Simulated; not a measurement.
The numbers below are computed, except where a source is named.
Pu LXII, 33 electrons, occupied as [Ar] 3d10 4s2 4p2 5d1 (not the ground configuration).

Level of theory: Dirac Kohn-Sham, BLYP, spin-unpolarised, spherical densities, point nucleus; open shells fill j = l - 1/2 first (a radial shooting solver on a logarithmic mesh with Libxc functionals).

Energy parts (hartree):
part                       energy
total                 -26509.6982
kinetic                33671.8235
electron-nucleus      -64190.0681
Hartree                 4359.6665
exchange-correlation    -351.1202

Orbitals (lengths in bohr, moments of r in powers of bohr; r(max) is where P^2 peaks; r(90%) holds 90 % of the orbital's charge):
| orbital | occ. | eigenvalue (hartree) | r(max) | r(90%) | <1/r> |
|---|---|---|---|---|---|
| 1s1/2 | 2 | -4625.387 | 0.007793 | 0.0245 | 128.1 |
| 2s1/2 | 2 | -980.8255 | 0.04688 | 0.0864 | 32.57 |
| 2p1/2 | 2 | -951.5391 | 0.03326 | 0.0747 | 32.42 |
| 2p3/2 | 4 | -794.1743 | 0.04244 | 0.0886 | 23.41 |
| 3s1/2 | 2 | -343.9950 | 0.1315 | 0.206 | 12.03 |
| 3p1/2 | 2 | -331.1832 | 0.1214 | 0.198 | 11.90 |
| 3p3/2 | 4 | -293.2312 | 0.1390 | 0.222 | 9.522 |
| 3d3/2 | 4 | -273.9854 | 0.1064 | 0.198 | 9.398 |
| 3d5/2 | 6 | -266.2543 | 0.1110 | 0.204 | 8.930 |
| 4s1/2 | 2 | -167.8761 | 0.2765 | 0.394 | 5.805 |
| 4p1/2 | 2 | -162.2237 | 0.2704 | 0.391 | 5.719 |
| 4p3/2 | 0 | -149.0234 | 0.2974 | 0.424 | 4.881 |
| 5d3/2 | 1 | -86.27869 | 0.5105 | 0.688 | 2.898 |
| 5d5/2 | 0 | -84.98066 | 0.5198 | 0.699 | 2.818 |

The highest occupied level is 5d3/2 at -2347.8 eV. The configuration is held as typed, so some empty levels lie below it. Summed over all electrons, <r^2> = 1.028 bohr^2, which gives a Langevin (diamagnetic) susceptibility term of -0.814 x 10^-6 cm^3/mol. The density falls to 0.001 e/bohr^3 at r = 1.03 bohr.

The run behind this took 0.14 s on one thread (processor not recorded).
